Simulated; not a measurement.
Geometry optimisation, DFT PBE, scalar-relativistic, plane waves, PAW.

input.yaml

```yaml
crystal:
  lattice:
    - [7.67918, 0.0, 0.0]
    - [3.83959, 6.650365, 0.0]
    - [0.0, 0.0, 20.128765]
  atoms:
    - { symbol: H, position: [0.16666666, 0.16666666, 0.04968015] }
    - { symbol: H, position: [0.66666664, 0.16666666, 0.04968015] }
    - { symbol: H, position: [0.16666666, 0.66666663, 0.04968015] }
    - { symbol: H, position: [0.66666664, 0.66666663, 0.04968015] }
    - { symbol: Si, position: [0.16666666, 0.16666666, 0.12420037] }
    - { symbol: Si, position: [0.66666664, 0.16666666, 0.12420037] }
    - { symbol: Si, position: [0.16666666, 0.66666663, 0.12420037] }
    - { symbol: Si, position: [0.66666664, 0.66666663, 0.12420037] }
    - { symbol: Si, position: [-0.16666666, 0.33333332, 0.16313733] }
    - { symbol: Si, position: [0.33333332, 0.33333332, 0.16313733] }
    - { symbol: Si, position: [-0.16666666, 0.83333329, 0.16313733] }
    - { symbol: Si, position: [0.33333332, 0.83333329, 0.16313733] }
    - { symbol: Si, position: [-0.16666666, 0.33333332, 0.27994822] }
    - { symbol: Si, position: [0.33333332, 0.33333332, 0.27994822] }
    - { symbol: Si, position: [-0.16666666, 0.83333329, 0.27994822] }
    - { symbol: Si, position: [0.33333332, 0.83333329, 0.27994822] }
    - { symbol: Si, position: [0.0, 0.0, 0.31888519] }
    - { symbol: Si, position: [0.49999998, 0.0, 0.31888519] }
    - { symbol: Si, position: [0.0, 0.49999997, 0.31888519] }
    - { symbol: Si, position: [0.49999998, 0.49999997, 0.31888519] }
    - { symbol: F, position: [0.49999998, 0.0, 0.40383824] }
    - { symbol: F, position: [0.0, 0.49999997, 0.40383824] }
    - { symbol: F, position: [0.49999998, 0.49999997, 0.40383824] }
    - { symbol: P, position: [0.50830743, 0.32671157, 0.40930305] }
basis:
  ecutwfc: 420.0
kpoints:
  mp_grid: { grid: [2, 2, 1] }
hamiltonian:
  xc: pbe
  pseudopotentials: { kind: paw, paw: { folder: soft_1 } }
scf:
  occupations: { method: gaussian, width: 0.05 }
  lower_state_search: "off"
relax:
  f_tol: 0.03
  max_steps: 60
  adjacent_minimum: "off"
  constraints: [{ sites: [0, 1, 2, 3, 4, 5, 6, 7] }]
output:
  write_density: true
  write_potential: true
  elf: true
  volumetric_format: npy
```

Command:

```bash
$ dft run input.yaml --threads 2 --pin off --max-ram 5120MiB --backend cpu --events-out ev --progress --plain --runs-dir out
```

Problem. Where does it end, and by what steps?

Solution. It converged. Limits of this set-up: coarse k mesh, thin slab, slab without dipole correction. After 21 steps the energy has fallen by 8.870 eV; P24 moved furthest, 2.77 Å. The start is strongly strained (largest force component 25 eV/Å), so its close contacts needn't be bonds. Parted: Si20–P24 (2.24 → 3.82 Å), F23–P24 (1.30 → 3.66 Å). Joined: Si15–P24 (4.23 → 2.30 Å), Si17–P24 (3.79 → 2.12 Å).

| step | energy less start (eV) | largest force component (eV/Å) | accepted |
| --- | --- | --- | --- |
| 0 | 0.0000 | 25.254 | yes |
| 1 | -3.7713 | 10.859 | yes |
| 2 | -5.2609 | 3.331 | yes |
| 3 | -5.8160 | 0.809 | yes |
| 4 | -6.0879 | 0.937 | yes |
| 5 | -6.3226 | 0.951 | yes |
| 6 | -6.6404 | 0.932 | yes |
| 7 | -6.9779 | 1.054 | yes |
| 8 | -7.2522 | 0.702 | yes |
| 9 | -7.4167 | 0.546 | yes |
| 10 | -7.5694 | 0.609 | yes |
| 11 | -7.7498 | 0.509 | yes |
| 12 | -7.9290 | 0.438 | yes |
| 13 | -8.0141 | 0.819 | yes |
| 14 | -8.1238 | 0.701 | yes |
| 15 | -8.2897 | 0.931 | yes |
| 16 | -8.4999 | 1.213 | yes |
| 17 | -8.7195 | 0.541 | yes |
| 18 | -8.8188 | 0.433 | yes |
| 19 | -8.8654 | 0.090 | yes |
| 20 | -8.8671 | 0.073 | yes |
| 21 | -8.8704 | 0.028 | yes |

```xyz
24
Lattice="7.6792 0.0000 0.0000 3.8396 6.6504 0.0000 0.0000 0.0000 20.1288" Properties=species:S:1:pos:R:3
H 1.920 1.108 1.000
H 5.759 1.108 1.000
H 3.840 4.434 1.000
H 7.679 4.434 1.000
Si 1.920 1.108 2.500
Si 5.759 1.108 2.500
Si 3.840 4.434 2.500
Si 7.679 4.434 2.500
Si -0.001 2.225 3.202
Si 3.842 2.211 3.265
Si 1.925 5.553 3.343
Si 5.757 5.529 3.234
Si -0.010 2.151 5.520
Si 3.871 2.056 5.621
Si 1.786 5.319 5.763
Si 5.686 5.389 5.569
Si 0.033 -0.006 6.310
Si 3.708 -0.132 6.426
Si 1.934 3.091 6.381
Si 5.758 3.188 6.390
F 3.305 -0.118 8.006
F 1.839 2.948 7.997
F 5.816 3.284 8.008
P 6.204 -0.351 7.766
```

Run time: 3.2 min on 2 threads of Arm Neoverse V2, on a shared host, peak memory 1.4 GiB.
